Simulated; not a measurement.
Born–Oppenheimer molecular dynamics of BClFH4N (8 atoms, charge 0, multiplicity 1). It starts at the highest image of a converged band, a first-order saddle point between two minima.

Level of theory: RHF/def2-SVP.

```
ensemble                      : NVE (velocity Verlet)
time step                     : 0.5 fs
steps asked                   : 200
starting velocities drawn for : 300 K
seed                          : 11697
```

First frame:

```xyz
8
Properties=species:S:1:pos:R:3
B 0.052 -0.452 -0.173
Cl -0.279 0.316 2.514
H 1.032 0.157 -0.440
F -1.103 -0.222 -0.725
N 0.134 -1.700 0.661
H -0.616 -2.357 0.519
H 1.029 -2.161 0.677
H -0.029 -1.111 1.657
```

(1) What does the run give?

(2) What happens to the structure?

(3) How do temperature and energy run in time?

Answers

(1) All steps were run.

- steps done: 200
- time covered: 100 fs
- mean temperature over the second half: 1061 K
- spread of the potential energy over the second half: 34.7 meV per atom
- mean potential energy of the second half above the start: -73.8 meV per atom

The conserved energy stayed within 0.21 meV per atom of its start (net change -0.023 meV per atom), so the integration is sound. The kinetic energy rose, since the run started high on the potential surface and went downhill. A run of 0.1 ps of so small a system gives no equilibrium averages. The orbitals stay closed-shell, which can raise the energy where a bond breaks towards radicals; this wasn't checked here.

(2) Between its relaxed ends the band would form Cl2–H8 and break B1–Cl2, N5–H8. These pairs go: Cl2–H8 1.68 → 3.14 Å, B1–Cl2 2.81 → 1.75 Å, N5–H8 1.17 → 0.99 Å. In the last frame they stand as before the step (other bonds may differ from the relaxed reactants and products). It ends as one piece, BClFH4N. Pairs count as bonded within 1.25 times the sum of covalent radii (0.12 Å more for H–H). The details hang on the random start.

(3) 
```tsv
time (fs)	T (K)	potential energy less start (eV)	conserved less start (meV/atom)
0	300	0.000	0.00
3	165	0.105	0.08
6	168	0.103	0.07
9	268	0.025	0.03
12	263	0.029	0.08
15	306	-0.005	-0.06
18	301	0.000	0.04
21	395	-0.073	0.07
24	523	-0.173	-0.03
27	504	-0.156	0.21
30	752	-0.351	-0.04
33	918	-0.479	0.06
36	1094	-0.615	0.12
39	1310	-0.784	-0.07
42	1458	-0.898	0.02
45	1522	-0.947	0.07
48	1406	-0.859	-0.11
51	1076	-0.601	0.07
54	1047	-0.579	0.09
57	1156	-0.664	-0.04
60	1262	-0.746	-0.01
63	1326	-0.795	0.04
66	1264	-0.748	-0.11
69	924	-0.484	0.03
72	743	-0.343	0.00
75	533	-0.181	0.02
78	483	-0.142	0.03
81	597	-0.231	-0.03
84	699	-0.310	-0.01
87	964	-0.514	0.08
90	1579	-0.993	-0.12
93	1763	-1.136	-0.10
96	1430	-0.876	0.03
99	1150	-0.659	-0.07
```

Run time: 4 min on 1 thread of Arm Neoverse V1, on a shared host, peak memory 0.13 GiB.
